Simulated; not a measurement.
Ideal-gas functions of `FCO[SiH2]Cl` at 298.15 K and 1 bar, from a frequency run at PBE0-D4/def2-TZVP.

Molar mass 114.58 g/mol, point group C1 (symmetry number 1), electronic degeneracy 1, moments of inertia 92.066, 284.336, 324.661 u Å². Harmonic wavenumbers (cm⁻¹, unscaled): 42, 96, 145, 316, 529, 546, 643, 738, 781, 889, 963, 1062, 1168, 1217, 1290, 1451, 1531, 2274, 2290, 3052, 3123.

Use S(trans) = R[1.5 ln M + 2.5 ln T − 1.1517]; rotational temperatures θ = 24.2544 K / I; S(rot) = R[ln(√π/σ · √(T³/θAθBθC)) + 1.5]; for each mode x = 1.438777 ν̃/T, S = R[x/(eˣ − 1) − ln(1 − e⁻ˣ)] and H = RT x/(eˣ − 1); 1 cm⁻¹ = 0.0119627 kJ/mol; R = 8.31446 J/(mol·K).

Task: By hand: the entropy, in J/(mol·K).

Result: Translation 168.0. Rotation: θ = 0.2634, 0.0853, 0.0747 K, giving 114.9. Vibration, mode by mode: 21.60, 14.79, 11.45, 5.57, 2.47, 2.31, 1.60, 1.11, 0.93, 0.61, 0.45, 0.30, 0.20, 0.16, 0.12, 0.06, 0.04, 0.00, 0.00, 0.00, 0.00, in all 63.8. Electronic 0.0. Sum 346.7 J/(mol·K).

Task: By hand: H − E and G − E in kJ/mol, counted from the electronic energy.

Result: Zero-point energy ½ × 24146 × 0.0119627 = 144.4; thermal vibration 9.3; translation, rotation and pV give 4 RT = 9.9. H − E = 163.6 kJ/mol, and G − E = 163.6 − 298.15 × 346.7/1000 = 60.2 kJ/mol.

Vibration gives 18 % of the entropy, 47.8 J/(mol·K) of it from the modes under 150 cm⁻¹: soft modes count most, and the harmonic formula is weakest for them. The sum counts one conformer and one mirror image; others add a mixing term.

Wall times of runs on this molecule (9 atoms): PBE0-D4/def2-TZVP relaxation, 38 s; PBE0-D4/def2-TZVP vibrational analysis, 1.9 min. They ran on 4 threads of Arm Neoverse V1. The hosts were shared with other jobs. The program was a development build.
